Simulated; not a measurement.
System: TaOF (charge 0, triplet). SMILES: [O]=[Ta][F]
Geometry: optimised at B3LYP-D3(BJ)/def2-TZVP.

Property: vertical electron affinity (to the doublet state of charge -1; a negative value means that the extra electron is unbound and the number depends on the basis; each state is the SCF solution reached for its spin; for the doublet the Hartree-Fock reference is unstable and T1 is 0.035), in eV. Conventions: valence correlation only, UHF/UKS for unpaired electrons, spin-orbit terms neglected. The frozen core is the preceding noble-gas configuration, with the filled d and f shells of earlier blocks. In def2 rows, elements after Kr have scalar-relativistic effective core potentials. Rows without aug- sets lack part of the diffuse shells that anions need, so they hang on the basis. 

```json
[
 {"level": "HF/def2-QZVPPD", "program": "unnamed code", "vertical electron affinity (eV)": "0.69"},
 {"level": "SVWN5/def2-TZVPD", "program": "unnamed code", "vertical electron affinity (eV)": "1.83"},
 {"level": "PBE/def2-TZVPD", "program": "unnamed code", "vertical electron affinity (eV)": "1.52"},
 {"level": "r2SCAN/def2-TZVPD", "program": "unnamed code", "vertical electron affinity (eV)": "1.40"},
 {"level": "B3LYP/def2-TZVPD", "program": "unnamed code", "vertical electron affinity (eV)": "1.69"},
 {"level": "PBE0/def2-TZVPD", "program": "unnamed code", "vertical electron affinity (eV)": "1.47"},
 {"level": "BHLYP/def2-TZVPD", "program": "unnamed code", "vertical electron affinity (eV)": "1.54"},
 {"level": "CAM-B3LYP/def2-TZVPD", "program": "unnamed code", "vertical electron affinity (eV)": "1.68"},
 {"level": "wB97M-V/def2-TZVPD", "program": "unnamed code", "vertical electron affinity (eV)": "1.66"},
 {"level": "wB97X-V/def2-TZVPD", "program": "unnamed code", "vertical electron affinity (eV)": "1.61"},
 {"level": "wB97X/def2-TZVPD", "program": "unnamed code", "vertical electron affinity (eV)": "1.96"},
 {"level": "B2PLYP/def2-TZVPD", "program": "unnamed code", "vertical electron affinity (eV)": "1.50"},
 {"level": "CCSD/def2-SVPD", "program": "unnamed code", "vertical electron affinity (eV)": "1.44"},
 {"level": "CCSD/def2-TZVPPD", "program": "unnamed code", "vertical electron affinity (eV)": "1.51"},
 {"level": "CCSD(T)/def2-SVPD", "program": "unnamed code", "vertical electron affinity (eV)": "1.50"},
 {"level": "CCSD(T)/def2-TZVPPD", "program": "unnamed code", "vertical electron affinity (eV)": "1.59"}
]
```
